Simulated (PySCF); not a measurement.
PySCF input for C₂H₅NOSi, SMILES N#CC[SiH2]O, r2SCAN/def2-TZVP. Geometry: B3LYP-D3(BJ)/def2-SVP. This is a generated structure with no PubChem entry under its InChIKey; it may be hypothetical. The values are those of a single conformer.

```python
import numpy as np
from pyscf import gto, scf, dft, lo
from pyscf.data import radii
from pyscf.prop.polarizability import rks as pol

mol = gto.M(
    atom='''
    N    -0.33260163   -2.86340571   -0.00000000
    C     0.19758820   -1.83211979   -0.00000000
    C     0.80170510   -0.51037091   -0.00000000
    Si   -0.50406231    0.86854192    0.00000000
    O     0.40708137    2.26408468    0.00000000
    H     1.44437529   -0.38813479   -0.88778433
    H     1.44437529   -0.38813479    0.88778433
    H    -1.35453578    0.74420534    1.21684050
    H    -1.35453578    0.74420534   -1.21684050
    H    -0.04700594    3.11437874    0.00000000
    ''',
    basis='def2-TZVP',
    charge=0,
    spin=0,
    symmetry=True,
    max_memory=1600,
    verbose=4,
)
mf = dft.RKS(mol, xc='r2scan').density_fit(auxbasis='def2-universal-jkfit')
mf.grids.level = 4
mf.conv_tol = 1e-10
mf.max_cycle = 100
mf.kernel()
mf.analyze()

dm = mf.make_rdm1()
dma, dmb = (dm[0], dm[1]) if dm.ndim == 3 else (dm / 2, dm / 2)
S, Zs, sl = mol.intor('int1e_ovlp'), mol.atom_charges(), mol.aoslice_by_atom()[:, 2:]
def atom_sum(d, blocks=sl):
    return np.array([d[p0:p1].sum() for p0, p1 in blocks])
pop = {'Mulliken': (atom_sum(np.diag(dma @ S)), atom_sum(np.diag(dmb @ S)))}
for name, c in (('lowdin', lo.orth_ao(mol, 'lowdin', pre_orth_ao=None)), ('meta_lowdin', lo.orth_ao(mol, 'meta_lowdin'))):
    c = S @ c
    pop[name] = (atom_sum(np.diag(c.T @ dma @ c)), atom_sum(np.diag(c.T @ dmb @ c)))
orbo = mf.mo_coeff[:, mf.mo_occ > 0]
c = S @ lo.vec_lowdin(lo.iao.iao(mol, orbo), S)
ref = lo.iao.reference_mol(mol).aoslice_by_atom()[:, 2:]
pop['IAO'] = (atom_sum(np.diag(c.T @ dma @ c), ref), atom_sum(np.diag(c.T @ dmb @ c), ref))
for name, (a, b) in pop.items():
    print(name, 'charges', (Zs - a - b).round(4), 'spin', (a - b).round(4))
PS, RS = (dma + dmb) @ S, (dma - dmb) @ S
mayer = np.array([[(PS[a:b, c:d] * PS[c:d, a:b].T + RS[a:b, c:d] * RS[c:d, a:b].T).sum() for c, d in sl] for a, b in sl])
c = S @ lo.orth_ao(mol, 'lowdin', pre_orth_ao=None)
wa, wb = c.T @ dma @ c, c.T @ dmb @ c
wiberg = np.array([[2 * (wa[a:b, e:f]**2 + wb[a:b, e:f]**2).sum() for e, f in sl] for a, b in sl])
for i in range(mol.natm):
    for j in range(i):
        if max(mayer[i, j], wiberg[i, j]) > 0.1:
            print(f'bond order {mol.atom_symbol(j)}{j + 1}-{mol.atom_symbol(i)}{i + 1}: Mayer {mayer[i, j]:.3f}, Wiberg (Lowdin) {wiberg[i, j]:.3f}')
# multipoles about the centre of nuclear charge
Zn = np.array([gto.charge(mol.atom_pure_symbol(i)) for i in range(mol.natm)])
O = Zn @ mol.atom_coords() / Zn.sum()
R = mol.atom_coords() - O
with mol.with_common_orig(O):
    r, rr = mol.intor('int1e_r'), mol.intor('int1e_rr').reshape(3, 3, mol.nao, mol.nao)
dip = (Zs @ R - np.einsum('xij,ij->x', r, dma + dmb)) * 2.541746473
q2 = np.einsum('a,ax,ay->xy', Zs, R, R) - np.einsum('xyij,ij->xy', rr, dma + dmb)
quad = (1.5 * q2 - 0.5 * np.trace(q2) * np.eye(3)) * 1.3450342
print('dipole / D', dip.round(4), 'traceless quadrupole (Buckingham) / D A', quad.round(4))
# charges fitted to the electrostatic potential on shells of 1.4 to 2.0 van der Waals radii
rv = radii.VDW[Zn]
leb = dft.LebedevGrid.MakeAngularGrid(50)[:, :3]
pts = np.vstack([p for s in (1.4, 1.6, 1.8, 2.0) for i in range(mol.natm) for p in [mol.atom_coord(i) + s * rv[i] * leb]
                 for p in [p[(np.linalg.norm(p[:, None] - mol.atom_coords(), axis=2) >= s * rv - 1e-6).all(1)]]])
A = 1 / np.linalg.norm(pts[:, None] - mol.atom_coords(), axis=2)
V = A @ Zs - np.hstack([np.einsum('gij,ij->g', mol.intor('int1e_grids', grids=p), dma + dmb) for p in np.array_split(pts, 40)])
n = mol.natm
esp = np.linalg.solve(np.block([[A.T @ A, np.ones((n, 1))], [np.ones((1, n)), np.zeros((1, 1))]]), np.r_[A.T @ V, mol.charge])[:n]
print('ESP charges', esp.round(4))
p = pol.Polarizability(mf)
p.max_cycle_cphf = 60
try:
    alpha = p.polarizability()
except RuntimeError as err:
    print('polarisability failed:', err)
```

Log of the run:

```
PySCF version 2.14.0

[INPUT] verbose = 4
[INPUT] num. atoms = 10
[INPUT] num. electrons = 46
[INPUT] charge = 0
[INPUT] spin (= nelec alpha-beta = 2S) = 0
[INPUT] symmetry True subgroup None
[INPUT] Mole.unit = angstrom
[INPUT] Symbol           X                Y                Z      unit          X                Y                Z       unit  Magmom
[INPUT]  1 N     -0.332601630000  -2.863405710000   0.000000000000 AA   -0.628525989284  -5.411052575416   0.000000000000 Bohr   0.0
[INPUT]  2 C      0.197588200000  -1.832119790000   0.000000000000 AA    0.373387583446  -3.462204630496   0.000000000000 Bohr   0.0
[INPUT]  3 C      0.801705100000  -0.510370910000   0.000000000000 AA    1.515003071667  -0.964461241845   0.000000000000 Bohr   0.0
[INPUT]  4 Si    -0.504062310000   0.868541920000   0.000000000000 AA   -0.952539715616   1.641306356504   0.000000000000 Bohr   0.0
[INPUT]  5 O      0.407081370000   2.264084680000   0.000000000000 AA    0.769272299713   4.278499968024   0.000000000000 Bohr   0.0
[INPUT]  6 H      1.444375290000  -0.388134790000  -0.887784330000 AA    2.729473719189  -0.733468452516  -1.677669241380 Bohr   0.0
[INPUT]  7 H      1.444375290000  -0.388134790000   0.887784330000 AA    2.729473719189  -0.733468452516   1.677669241380 Bohr   0.0
[INPUT]  8 H     -1.354535780000   0.744205340000   1.216840500000 AA   -2.559701650124   1.406344273039   2.299495282279 Bohr   0.0
[INPUT]  9 H     -1.354535780000   0.744205340000  -1.216840500000 AA   -2.559701650124   1.406344273039  -2.299495282279 Bohr   0.0
[INPUT] 10 H     -0.047005940000   3.114378740000   0.000000000000 AA   -0.088828352828   5.885322866768   0.000000000000 Bohr   0.0

nuclear repulsion = 201.267902875213
point group symmetry = Cs
symmetry origin: [ 3.69729021e-09 -4.10809956e-10  0.00000000e+00]
symmetry axis x: [ 1.00000000e+00 -1.94758987e-09 -8.27489474e-19]
symmetry axis y: [-1.94758987e-09 -1.00000000e+00  5.20446066e-19]
[...]
MO #144 (A' #95), energy= 3.33302686729999 occ= 0
MO #145 (A' #96), energy= 3.38325887735719 occ= 0
MO #146 (A" #50), energy= 3.38892646810158 occ= 0
MO #147 (A' #97), energy= 3.43467031497288 occ= 0
MO #148 (A' #98), energy= 3.51505075507216 occ= 0
MO #149 (A" #51), energy= 3.55160923207373 occ= 0
MO #150 (A' #99), energy= 3.66193254766799 occ= 0
MO #151 (A" #52), energy= 3.72292941130121 occ= 0
MO #152 (A' #100), energy= 3.79115103218756 occ= 0
MO #153 (A' #101), energy= 3.91070216887343 occ= 0
MO #154 (A" #53), energy= 3.98081850872118 occ= 0
MO #155 (A' #102), energy= 4.06928512497416 occ= 0
MO #156 (A" #54), energy= 4.07520163063137 occ= 0
MO #157 (A' #103), energy= 4.14324759498425 occ= 0
MO #158 (A' #104), energy= 4.29736478976003 occ= 0
MO #159 (A" #55), energy= 4.4774832650301 occ= 0
MO #160 (A' #105), energy= 4.54315598123755 occ= 0
MO #161 (A' #106), energy= 4.61475823457609 occ= 0
MO #162 (A" #56), energy= 4.62660704661024 occ= 0
MO #163 (A' #107), energy= 4.78521605586868 occ= 0
MO #164 (A" #57), energy= 4.80631547582622 occ= 0
MO #165 (A' #108), energy= 5.0053454840082 occ= 0
MO #166 (A" #58), energy= 5.20150597923216 occ= 0
MO #167 (A' #109), energy= 5.21381775537375 occ= 0
MO #168 (A" #59), energy= 5.25303227441028 occ= 0
MO #169 (A' #110), energy= 5.26058455846228 occ= 0
MO #170 (A" #60), energy= 5.27765114955648 occ= 0
MO #171 (A' #111), energy= 5.30073244380601 occ= 0
MO #172 (A" #61), energy= 5.49098118225559 occ= 0
MO #173 (A' #112), energy= 5.53771654784718 occ= 0
MO #174 (A' #113), energy= 5.68906035087531 occ= 0
MO #175 (A" #62), energy= 5.83933007201462 occ= 0
MO #176 (A' #114), energy= 5.85941990427413 occ= 0
MO #177 (A' #115), energy= 6.14944411967316 occ= 0
MO #178 (A" #63), energy= 6.18411366641427 occ= 0
MO #179 (A' #116), energy= 6.26447433931446 occ= 0
MO #180 (A" #64), energy= 6.41588856204945 occ= 0
MO #181 (A' #117), energy= 6.43978698529637 occ= 0
MO #182 (A' #118), energy= 6.53931263257402 occ= 0
MO #183 (A" #65), energy= 6.62658714058296 occ= 0
MO #184 (A' #119), energy= 6.62802228879755 occ= 0
MO #185 (A' #120), energy= 6.9663953190947 occ= 0
MO #186 (A' #121), energy= 7.13846899553003 occ= 0
MO #187 (A' #122), energy= 11.390849289381 occ= 0
MO #188 (A' #123), energy= 22.3885181162303 occ= 0
MO #189 (A' #124), energy= 23.3106991933524 occ= 0
MO #190 (A' #125), energy= 32.1485314550181 occ= 0
MO #191 (A' #126), energy= 43.4966486487241 occ= 0
 ** Mulliken pop on meta-lowdin orthogonal AOs  **
 ** Mulliken pop  **
pop of  0 N 1s            1.99992
pop of  0 N 2s            1.57574
pop of  0 N 3s            0.01608
pop of  0 N 4s            0.00033
pop of  0 N 5s            0.00012
pop of  0 N 2px           1.17084
pop of  0 N 2py           1.38338
pop of  0 N 2pz           1.07647
pop of  0 N 3px           0.00105
pop of  0 N 3py           0.00175
pop of  0 N 3pz           0.00042
pop of  0 N 4px           0.00029
pop of  0 N 4py           0.00098
pop of  0 N 4pz           0.00005
pop of  0 N 3dxy          0.00569
pop of  0 N 3dyz          0.00204
pop of  0 N 3dz^2         0.00246
pop of  0 N 3dxz          0.00050
pop of  0 N 3dx2-y2       0.00417
pop of  0 N 4dxy          0.00018
pop of  0 N 4dyz          0.00001
pop of  0 N 4dz^2         0.00009
pop of  0 N 4dxz          0.00000
pop of  0 N 4dx2-y2       0.00012
pop of  0 N 4f-3          0.00012
pop of  0 N 4f-2          0.00004
pop of  0 N 4f-1          0.00032
pop of  0 N 4f+0          0.00004
pop of  0 N 4f+1          0.00009
pop of  0 N 4f+2          0.00003
pop of  0 N 4f+3          0.00065
pop of  1 C 1s            1.99990
pop of  1 C 2s            0.94925
pop of  1 C 3s            0.00985
pop of  1 C 4s            0.00064
pop of  1 C 5s            0.00020
pop of  1 C 2px           0.96001
pop of  1 C 2py           0.99271
pop of  1 C 2pz           0.94946
pop of  1 C 3px           0.00509
pop of  1 C 3py           0.01139
pop of  1 C 3pz           0.00210
pop of  1 C 4px           0.00043
pop of  1 C 4py           0.00046
pop of  1 C 4pz           0.00021
pop of  1 C 3dxy          0.00165
pop of  1 C 3dyz          0.00092
pop of  1 C 3dz^2         0.00076
pop of  1 C 3dxz          0.00052
pop of  1 C 3dx2-y2       0.00189
pop of  1 C 4dxy          0.00034
pop of  1 C 4dyz          0.00041
pop of  1 C 4dz^2         0.00005
pop of  1 C 4dxz          0.00007
pop of  1 C 4dx2-y2       0.00028
pop of  1 C 4f-3          0.00088
pop of  1 C 4f-2          0.00033
pop of  1 C 4f-1          0.00122
pop of  1 C 4f+0          0.00034
pop of  1 C 4f+1          0.00031
pop of  1 C 4f+2          0.00021
pop of  1 C 4f+3          0.00230
pop of  2 C 1s            1.99990
pop of  2 C 2s            1.05442
pop of  2 C 3s            0.00202
pop of  2 C 4s            0.00353
pop of  2 C 5s            0.00032
pop of  2 C 2px           1.17044
pop of  2 C 2py           1.08524
pop of  2 C 2pz           1.14819
pop of  2 C 3px           0.00234
pop of  2 C 3py           0.00265
pop of  2 C 3pz           0.00195
pop of  2 C 4px           0.00139
pop of  2 C 4py           0.00213
pop of  2 C 4pz           0.00090
pop of  2 C 3dxy          0.00174
pop of  2 C 3dyz          0.00021
pop of  2 C 3dz^2         0.00141
pop of  2 C 3dxz          0.00075
pop of  2 C 3dx2-y2       0.00050
pop of  2 C 4dxy          0.00017
pop of  2 C 4dyz          0.00018
pop of  2 C 4dz^2         0.00011
pop of  2 C 4dxz          0.00051
pop of  2 C 4dx2-y2       0.00042
pop of  2 C 4f-3          0.00023
pop of  2 C 4f-2          0.00003
pop of  2 C 4f-1          0.00009
pop of  2 C 4f+0          0.00005
pop of  2 C 4f+1          0.00137
pop of  2 C 4f+2          0.00012
pop of  2 C 4f+3          0.00060
pop of  3 Si 1s           1.99998
pop of  3 Si 2s           1.99976
pop of  3 Si 3s           0.99409
pop of  3 Si 4s           0.00417
pop of  3 Si 5s           0.00022
pop of  3 Si 2px          1.99990
pop of  3 Si 2py          1.99990
pop of  3 Si 2pz          1.99990
pop of  3 Si 3px          0.66961
pop of  3 Si 3py          0.47380
pop of  3 Si 3pz          0.84738
pop of  3 Si 4px          0.01122
pop of  3 Si 4py          0.00747
pop of  3 Si 4pz          0.01124
pop of  3 Si 5px          0.00093
pop of  3 Si 5py          0.00167
pop of  3 Si 5pz          0.00029
pop of  3 Si 6px          0.00008
pop of  3 Si 6py          0.00011
pop of  3 Si 6pz          0.00004
pop of  3 Si 3dxy         0.00970
pop of  3 Si 3dyz         0.01102
pop of  3 Si 3dz^2        0.00538
pop of  3 Si 3dxz         0.01166
pop of  3 Si 3dx2-y2      0.00643
pop of  3 Si 4dxy         0.00209
pop of  3 Si 4dyz         0.00059
pop of  3 Si 4dz^2        0.00159
pop of  3 Si 4dxz         0.00363
pop of  3 Si 4dx2-y2      0.00229
pop of  3 Si 4f-3         0.00049
pop of  3 Si 4f-2         0.00024
pop of  3 Si 4f-1         0.00031
pop of  3 Si 4f+0         0.00021
pop of  3 Si 4f+1         0.00112
pop of  3 Si 4f+2         0.00023
pop of  3 Si 4f+3         0.00063
pop of  4 O 1s            1.99995
pop of  4 O 2s            1.64260
pop of  4 O 3s            0.00263
pop of  4 O 4s            0.00097
pop of  4 O 5s            0.00007
pop of  4 O 2px           1.75272
pop of  4 O 2py           1.43078
pop of  4 O 2pz           1.89440
pop of  4 O 3px           0.00342
pop of  4 O 3py           0.00369
pop of  4 O 3pz           0.00636
pop of  4 O 4px           0.00104
pop of  4 O 4py           0.00102
pop of  4 O 4pz           0.00040
pop of  4 O 3dxy          0.00479
pop of  4 O 3dyz          0.00011
pop of  4 O 3dz^2         0.00267
pop of  4 O 3dxz          0.00211
pop of  4 O 3dx2-y2       0.00175
pop of  4 O 4dxy          0.00040
pop of  4 O 4dyz          0.00009
pop of  4 O 4dz^2         0.00034
pop of  4 O 4dxz          0.00020
pop of  4 O 4dx2-y2       0.00022
pop of  4 O 4f-3          0.00008
pop of  4 O 4f-2          0.00000
pop of  4 O 4f-1          0.00029
pop of  4 O 4f+0          0.00016
pop of  4 O 4f+1          0.00014
pop of  4 O 4f+2          0.00006
pop of  4 O 4f+3          0.00044
pop of  5 H 1s            0.82456
pop of  5 H 2s            0.00503
pop of  5 H 3s            0.00262
pop of  5 H 2px           0.00032
pop of  5 H 2py           0.00013
pop of  5 H 2pz           0.00039
pop of  6 H 1s            0.82456
pop of  6 H 2s            0.00503
pop of  6 H 3s            0.00262
pop of  6 H 2px           0.00032
pop of  6 H 2py           0.00013
pop of  6 H 2pz           0.00039
pop of  7 H 1s            1.10920
pop of  7 H 2s            0.00392
pop of  7 H 3s            0.00115
pop of  7 H 2px           0.00139
pop of  7 H 2py           0.00021
pop of  7 H 2pz           0.00317
pop of  8 H 1s            1.10920
pop of  8 H 2s            0.00392
pop of  8 H 3s            0.00115
pop of  8 H 2px           0.00139
pop of  8 H 2py           0.00021
pop of  8 H 2pz           0.00317
pop of  9 H 1s            0.62368
pop of  9 H 2s            0.00724
pop of  9 H 3s            0.00590
pop of  9 H 2px           0.00140
pop of  9 H 2py           0.00067
pop of  9 H 2pz           0.00162
 [note: PySCF takes these on meta-Lowdin orbitals]
 ** Mulliken atomic charges  **
charge of    0N =     -0.24398
charge of    1C =      0.10585
charge of    2C =     -0.48393
charge of    3Si =      0.92062
charge of    4O =     -0.75387
charge of    5H =      0.16695
charge of    6H =      0.16695
charge of    7H =     -0.11904
charge of    8H =     -0.11904
charge of    9H =      0.35949
Dipole moment(X, Y, Z, Debye):  0.74135,  4.63224, -0.00000
Mulliken charges [-0.0808 -0.1729 -0.2196  0.4584 -0.5431  0.1526  0.1526 -0.0373 -0.0373
  0.3272] spin [0. 0. 0. 0. 0. 0. 0. 0. 0. 0.]
lowdin charges [ 0.0435 -0.2349 -0.3428  0.218  -0.1337  0.1731  0.1731 -0.0391 -0.0391
  0.182 ] spin [0. 0. 0. 0. 0. 0. 0. 0. 0. 0.]
meta_lowdin charges [-0.244   0.1058 -0.4839  0.9206 -0.7539  0.1669  0.1669 -0.119  -0.119
  0.3595] spin [0. 0. 0. 0. 0. 0. 0. 0. 0. 0.]
IAO charges [-0.267   0.141  -0.6073  1.07   -0.8014  0.1973  0.1973 -0.1538 -0.1538
  0.3778] spin [0. 0. 0. 0. 0. 0. 0. 0. 0. 0.]
bond order N1-C2: Mayer 3.007, Wiberg (Lowdin) 3.308
bond order N1-C3: Mayer 0.021, Wiberg (Lowdin) 0.250
bond order C2-C3: Mayer 1.002, Wiberg (Lowdin) 1.386
bond order C2-Si4: Mayer 0.048, Wiberg (Lowdin) 0.192
bond order C3-Si4: Mayer 0.920, Wiberg (Lowdin) 1.057
bond order Si4-O5: Mayer 1.173, Wiberg (Lowdin) 1.686
bond order C3-H6: Mayer 0.918, Wiberg (Lowdin) 0.810
bond order C3-H7: Mayer 0.918, Wiberg (Lowdin) 0.810
bond order Si4-H8: Mayer 0.933, Wiberg (Lowdin) 0.929
bond order Si4-H9: Mayer 0.933, Wiberg (Lowdin) 0.929
bond order Si4-H10: Mayer 0.032, Wiberg (Lowdin) 0.106
bond order O5-H10: Mayer 0.875, Wiberg (Lowdin) 1.022
dipole / D [ 0.7414  4.6322 -0.    ] traceless quadrupole (Buckingham) / D A [[ 3.9052 -9.1724 -0.    ]
 [-9.1724 -7.6292 -0.    ]
 [-0.     -0.      3.724 ]]
ESP charges [-0.4531  0.3097 -0.344   0.6157 -0.6704  0.1727  0.1727 -0.1183 -0.1183
  0.4335]
Isotropic polarizability 55.2561573607
Polarizability anisotropy 22.7732203336
```

The calculation finished and met its thresholds. The printed polarizability anisotropy (bohr³) uses only the diagonal elements of the tensor in the input frame; it leaves out the xy element of 3.77 bohr³, so the rotation-invariant anisotropy is somewhat larger.

Cost: around 4 core-minutes (rough).
